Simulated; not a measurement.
The curium ion Cm2+, 94 electrons, occupied as [Rn] 5f8. Calculated with a radial shooting solver on a logarithmic mesh with Libxc functionals: scalar-relativistic Kohn-Sham, Slater X-alpha with alpha = 0.667, spin-polarised, spherical densities, finite nucleus; open shells are filled with parallel spins first (spin-orbit coupling, left out, can overturn this in heavy ions); Fermi nuclear charge, rms radius 5.8153 fm.

Normalised radial functions P(r) = r R(r), r in bohr:

```
   r/bohr * 5d down, o 6s up (the largest magnitude, 1.3, reaches the edge; | marks zero, & curves that meet)
 0.001471                             * o
 0.001698                             * o
 0.001961                             * o
 0.002283                             * o
 0.002637                             *  o
  0.00307                             *  o
 0.003545                             *  o
 0.004095                             *  o
 0.004767                             *  o
 0.005505                             *  o
 0.006358                             *  o
 0.007401                             *  o
 0.008548                             * o
 0.009951                             * o
  0.01149                             *o
  0.01327                             o*
  0.01545                             o*
  0.01784                            o|*
  0.02077                           o | *
  0.02399                          o  | *
  0.02771                         o   |  *
  0.03225                         o   |   *
  0.03725                         o   |    *
  0.04302                         o   |     *
  0.05008                           o |       *
  0.05784                             o        *
  0.06733                             | o       *
  0.07776                             |   o      *
  0.08981                             |     o    *
   0.1046                             |     o  *
   0.1207                             |    o*
   0.1394                             | &
   0.1623                         * o |
   0.1875                    *  o     |
   0.2183                *    o       |
   0.2521              *      o       |
   0.2911               *        o    |
   0.3389                    *        |o
   0.3914                            *|      o
   0.4556                             |        * o
   0.5262                             |           o     *
   0.6077                             |       o               *
   0.7075                             |o                         *
    0.817                     o       |                         *
   0.9436              o              |                     *
    1.098         o                   |                *
    1.269       o                     |           *
    1.477          o                  |      *
    1.706              o              |   *
     1.97                  o          | *
    2.293                      o      |*
    2.648                         o   *
    3.058                           o *
    3.561                            o*
    4.112                             &
    4.787                             &
    5.529                             &
```

5d down: eigenvalue -126.31 eV, 2 radial nodes at r = 0.147, 0.398 bohr, <r> = 0.806 bohr, 90 % of the charge inside 1.17 bohr. 6s up: eigenvalue -66.587 eV, 5 radial nodes at r = 0.0142, 0.0591, 0.152, 0.334, 0.717 bohr, <r> = 1.35 bohr, 90 % of the charge inside 1.92 bohr.

The run behind this took 0.35 s of wall time on one thread (processor not recorded).
